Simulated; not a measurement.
The gradient vanishes at this geometry of C2H4AlN (point group Cs).

```xyz
8

N      1.3430    -0.1329    -0.0817
Al    -0.8910     1.9774     0.7230
C     -1.0506    -0.3374    -0.0917
C      0.0955     0.3612     0.1252
H      2.1535     0.4290     0.0940
H      1.4967    -1.0701    -0.4188
H     -2.0228     0.1351     0.1021
H     -1.1243    -1.3624    -0.4520
```
Charge 0, spin multiplicity 1.

Q: Is this stationary point a minimum or a saddle point for frozen-core MP2/def2-TZVP, restricted? Give the evidence from the Hessian.

A: First-order saddle, 288i cm⁻¹. Harmonic wavenumbers (cm⁻¹): 288i, 204, 223, 343, 514, 558, 702, 783, 1001, 1094, 1315, 1495 (the lowest ones). The lowest imaginary mode moves mainly H5, H6. Stepping along it and relaxing lowers the energy by 0.008 eV: the bonds are kept (that point against this one: another conformation, Al–C–N–H torsions 23/169° against 0/180°), and the point group is then C1 (minimum). Another start of this set ends 0.59 eV lower than the final point (bonds 2 Al–C, 1 Al–H, 1 Al–N, 1 C–C, 3 C–H, 1 C–N; Cs). The multiplicity was held at 1; other spin states were not compared, and one may lie lower.
